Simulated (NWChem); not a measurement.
```
               SMILES          formula       geometry optimised at
-  ------------------  ---------------  --------------------------
A           [Se]=[Sn]    SnSe, singlet               PBE0/def2-SVP
B        NC[Si@H](N)F         CH7FN2Si  B3LYP/6-31G* (spherical d)
C  C(=O)[Si](Cl)(O)Cl       CH2Cl2O2Si  B3LYP/6-31G* (spherical d)
D              S[Si]C  CH4SSi, singlet  B3LYP/6-31G* (spherical d)
```

Q: Rank by dipole moment, lowest first, as NWChem gives it at BP86/def2-SVP; def2 core potentials past Kr. Flexible species stand in one conformer each, which need not be the lowest.

A: D (0.26 D), C (1.25 D), B (2.00 D), A (2.48 D)
